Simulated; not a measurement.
Neutral phosphorus, configuration [Ne] 3s2 3p3.

Method: scalar-relativistic Kohn-Sham, BP86, spin-polarised, spherical densities, finite nucleus; open shells are filled with parallel spins first; Fermi nuclear charge, rms radius 3.1889 fm; computed with a radial shooting solver on a logarithmic mesh with Libxc functionals.

Energy parts (eV):
part                      energy
total                  -9310.693
kinetic                 9340.105
electron-nucleus      -22203.407
Hartree                 4185.987
exchange-correlation    -633.377

Orbitals (lengths in bohr, moments of r in powers of bohr; <r^-3> diverges for s and p1/2; r(max) is where P^2 peaks):
orbital  occ.  eigenvalue (eV)   r(max)   <1/r>     <r>  <r^-3>
1s up       1        -2085.039  0.06762   14.65  0.1036       -
1s down     1        -2084.741  0.06762   14.65  0.1036       -
2s up       1        -173.8256   0.4187   2.822  0.5198       -
2s down     1        -173.5221   0.4189   2.821  0.5197       -
2p up       3        -124.3752   0.3539   2.710  0.4855   63.47
2p down     3        -123.9585   0.3542   2.710  0.4852   63.41
3s up       1         -14.8491    1.574  0.7227   1.889       -
3s down     1         -12.2985    1.564  0.7216   1.909       -
3p up       3          -6.3147    1.826  0.5820   2.324   3.843
3p down     0          -3.9850    1.847  0.5548   2.489   3.543

The highest occupied level is 3p up at -6.315 eV. Spin moment in Bohr magnetons: 3. For comparison, the ionisation energy in NIST's Atomic Spectra Database is 10.487 eV (measured). In exact Kohn-Sham theory the highest level is minus the ionisation energy, but local and semilocal functionals leave it too shallow, through self-interaction and a potential that decays too fast; potentials with the right tail come closer. Summed over all electrons, <r^2> = 30.21 bohr^2, which gives a Langevin (diamagnetic) susceptibility term of -23.9 x 10^-6 cm^3/mol.

Time and hardware: the calculation behind this took 0.11 s on one thread (processor not recorded).
